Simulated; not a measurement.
Isolated molecules relaxed with PBE0-D4/def2-TZVP; ΔE leaves out vibrations. CBS: MP2 limit from def2 TZ/QZ plus the TZ coupled-cluster correction, frozen cores. This one scheme is used for every species. DFT in def2-TZVPP. B3LYP here is the variant with VWN-RPA as its local correlation; programs differ in this. For Se outer-core shells are correlated without core-valence functions, which leaves a few kJ/mol of doubt a bond. Scalar relativity is left out up to krypton. Each species was taken in one conformer, which may not be the lowest.

Reaction (formal exchange of groups at the Se–B bond): `C[Se]B1CO1` + acetylene → `C#C[Se]C` + `B1CO1`

| level | ΔE (kJ/mol) | difference from CCSD(T)/CBS |
| --- | --- | --- |
| PBE-D4 | 88.1 | -6.2 |
| r2SCAN-D4 | 91.8 | -2.5 |
| PBE0-D4 | 90.9 | -3.4 |
| B3LYP-D4 | 87.8 | -6.5 |
| ωB97X-V | 88.6 | -5.7 |
| ωB97M-V | 90.2 | -4.1 |
| B2PLYP | 87.9 | -6.4 |
| PBE | 86.8 | -7.5 |
| r2SCAN | 91.3 | -3.0 |
| PBE0 | 89.7 | -4.6 |
| B3LYP | 85.8 | -8.5 |
| HF/def2-TZVPP | 89.2 | -5.1 |
| MP2/def2-TZVPP | 91.2 | -3.1 |
| SCS-MP2/def2-TZVPP | 88.2 | -6.1 |
| CCSD/def2-TZVPP | 93.1 | -1.2 |
| CCSD(T)/def2-TZVPP | 92.9 | -1.4 |
| HF/def2-QZVPP | 87.9 | -6.4 |
| MP2/def2-QZVPP | 91.6 | -2.7 |
| SCS-MP2/def2-QZVPP | 88.6 | -5.7 |
| HF/CBS(def2) | 87.7 | -6.6 |
| MP2/CBS(def2) | 92.7 | -1.6 |
| CCSD/CBS(def2) | 94.5 | 0.2 |
| CCSD(T)/CBS | 94.3 | 0 |

Largest T1 diagnostic among the species: 0.016.

CCSD(T)/CBS has its own doubt, a few kJ/mol and more with outer-core shells, so smaller differences from it don't rank the levels.

Wall times of runs on species here (4 to 10 atoms): PBE-D4/def2-TZVPP single point (4 runs), 0.4 to 2.9 s each on 2 to 4 threads; B97M-V/def2-TZVPP single point (3 runs), 0.85 to 11 s each on 2 threads; CCSD(T)/def2-QZVPP single point, 10 s on 2 threads; CCSD(T)/def2-TZVPP single point (4 runs), 1.1 s to 4.1 min each on 2 to 4 threads. The processor was Arm Neoverse V1 (where recorded). Some hosts were shared with other jobs. The program was a development build.
